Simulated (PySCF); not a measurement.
A side-by-side comparison of computed properties.

First species: C3H3Br.
Atom-mapped SMILES: `[CH2:1]=[C:2]=[CH:3][Br:4]` (hydrogens: H5, H6 on C1; H7 on C3)

Structure used (PBE0-D3(BJ)/def2-TZVP), in Å, numbered top down from 1:
```
atom  x, y, z in Å
C1    -1.3537   -0.1769    0.0957
C2    -0.0592   -0.1005    0.0216
C3     1.2316   -0.0331   -0.0497
Br4    2.1373    1.5598   -0.5194
H5    -1.9469   -0.4530   -0.7704
H6    -1.8790    0.0337    1.0221
H7     1.8925   -0.8655    0.1492
```

Second species: Propargyl bromide, C3H3Br.
Geometry (PBE0-D3(BJ)/def2-TZVP, Å), atoms numbered from 1 in this order:
```xyz
7
C3H3Br angstrom
C      1.577   -0.700    0.325
C      0.475   -0.293    0.082
C     -0.850    0.179   -0.211
Br    -0.997    2.122   -0.024
H      2.556   -1.058    0.543
H     -1.587   -0.239    0.472
H     -1.139   -0.040   -1.237
```

Levels: B97-2/pcSseg-2 for dipole moment, HOMO energy, LUMO energy and HOMO–LUMO gap; PBE0-D3(BJ)/def2-TZVP for rotational constant A and rotational constant C. Geometries: PBE0-D3(BJ)/def2-TZVP. Each species is one conformer at its optimised geometry, gas phase, non-relativistic unless stated. Electronic properties by PySCF.

```
             property    column X    column Y
        dipole moment      1.69 D      1.67 D
          HOMO energy    -7.05 eV    -7.77 eV
          LUMO energy    -1.14 eV    -1.00 eV
        HOMO–LUMO gap     5.91 eV     6.77 eV
rotational constant A  28.606 GHz  21.409 GHz
rotational constant C   1.904 GHz   1.991 GHz
```

Task: Which column belongs to which species?

Result: Column X is the first species and column Y the second. The first has 7 atoms and 56 electrons, the second 7 and 56.

Task: How does each property change from the first species to the second?

Result: dipole moment -0.02 D; HOMO energy -0.72 eV; LUMO energy +0.14 eV; HOMO–LUMO gap +0.86 eV; rotational constant A -7.197 GHz; rotational constant C +0.087 GHz.

On the first: The dipole matches unit charges of opposite sign 0.35 Å apart (1 e·Å = 4.8032 D). A dipole of 1.69 D is allowed in Cs, and pure rotational transitions are dipole-allowed. Geometry: PBE0-D3(BJ)/def2-TZVP; no solvent, vibrations or thermal averaging. Relativistic effects, spin–orbit coupling among them, are left out although an element past zinc is present.

On the second: The dipole equals about 5.6 × 10⁻³⁰ C·m (1 D = 3.33564 × 10⁻³⁰ C·m). Geometry: PBE0-D3(BJ)/def2-TZVP; no solvent, vibrations or thermal averaging. The calculation is non-relativistic and has no spin–orbit coupling, an omission that weighs most on bromine.

Wall times with 7 atoms in the input: B97-2/pcSseg-2 NMR shielding (2 runs), 14 to 17 s each; PBE0-D3(BJ)/def2-TZVP geometry optimisation (2 runs), 52 to 58 s each. They ran on one thread of Arm Neoverse V1. The times give a sense of scale, and aren't a controlled comparison. The hosts were shared, so the times are rough.
